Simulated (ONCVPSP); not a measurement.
Pseudopotential generation for ruthenium (Ru): ONCV, LDA (Perdew-Wang 92), scalar-relativistic.

Input for ONCVPSP 4.0.1:

```
# ATOM AND REFERENCE CONFIGURATION
# atsym  z   nc   nv     iexc    psfile
  Ru 44.00    6    3  -001012      upf
#
#   n    l    f
    1    0    2.00
    2    0    2.00
    2    1    6.00
    3    0    2.00
    3    1    6.00
    3    2   10.00
    4    0    2.00
    4    1    6.00
    4    2    7.00
#
# PSEUDOPOTENTIAL AND OPTIMIZATION
# lmax
    3
#
#   l,   rc,      ep,       ncon, nbas, qcut
    0    1.00    0.00    4    6    7.50
    1    1.75    0.00    3    7    9.60
    2    1.35    0.00    4    9    7.00
    3    1.45    0.16    4    8    7.10
#
# LOCAL POTENTIAL
# lloc, lpopt,  rc(5),   dvloc0
    4    5    0.80    6.00
#
# VANDERBILT-KLEINMAN-BYLANDER PROJECTORs
# l, nproj, debl
    0    2    0.50
    1    2    1.20
    2    2    1.40
    3    2    1.60
#
# MODEL CORE CHARGE
# icmod, fcfact, rcfact
    3    2.00    1.05
#
# LOG DERIVATIVE ANALYSIS
# epsh1, epsh2, depsh
   -5.00    5.00    0.04
#
# OUTPUT GRID
# rlmax, drl
    6.00    0.01
#
# TEST CONFIGURATIONS
# ncnf
    4
# nvcnf
#   n    l    f
    4
    4    0    2.00
    4    1    6.00
    4    2    7.00
    5    0    1.00
#
    3
    4    0    2.00
    4    1    6.00
    4    2    6.00
#
    3
    4    0    2.00
    4    1    6.00
    4    2    5.00
#
    4
    4    0    2.00
    4    1    5.00
    4    2    7.00
    5    0    1.00
#
```

Command:

```bash
oncvpsp.x < Ru.dat > Ru.out
```

Output (shortened: citation, most of the input echo, consistency checks and plot data are left out):

```
ONCVPSP  (Optimized Norm-Conservinng Vanderbilt PSeudopotential)
scalar-relativistic version 4.0.1

test_data: must have ncon+3 <= nbas <= ncon+5, l=   0
 for nproj=2
ERROR: test_data found   1 ERROR; stopping
```

The run stopped because the input breaks a rule of the program on the basis size: nbas must lie between ncon + 3 and ncon + 5.

The run took about 0.01 s on one core of a shared server CPU.
